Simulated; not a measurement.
Reaction (formal hydrolysis of the Si–Cl bond): `O[SiH](O)C[SiH](Cl)Cl` + H₂O → `O[SiH](O)C[SiH](O)Cl` + HCl

Computed with an electronic-structure code on PBE0-D4/def2-TZVP structures; ΔE is electronic, products minus reactants. CCSD(T)/CBS is the MP2 limit (def2-TZVPP, def2-QZVPP) plus CCSD(T) − MP2 in def2-TZVPP, frozen cores. This one scheme is used for every species. DFT in def2-TZVPP. B3LYP here is the variant with VWN-RPA as its local correlation; programs differ in this. Each species was taken in one conformer, which may not be the lowest.

Problem. Is it downhill or uphill in electronic energy at CCSD(T)/CBS, and by how much? (An estimate is asked.)

Solution. The program gave: Downhill: ΔE = -3.7 kcal/mol.

Problem. What do these levels give: PBE-D4, B2PLYP, PBE0, B3LYP, MP2/def2-TZVPP, MP2/def2-QZVPP? (An estimate is asked.)

Solution. Computed: PBE-D4 -3.2, B2PLYP -4.9, PBE0 -3.3, B3LYP -4.9, MP2/def2-TZVPP -4.0, MP2/def2-QZVPP -3.1 kcal/mol.

Largest T1 diagnostic among the species: 0.011.

Wall times of runs on species here: PBE0-D4/def2-TZVP relaxation (4 runs), 0.65 to 97 s each. They ran on 2 threads of AMD EPYC 7R13 (where recorded), plus one NVIDIA H100 GPU for 2 of the runs. Some shared hosts and GPUs; development build.
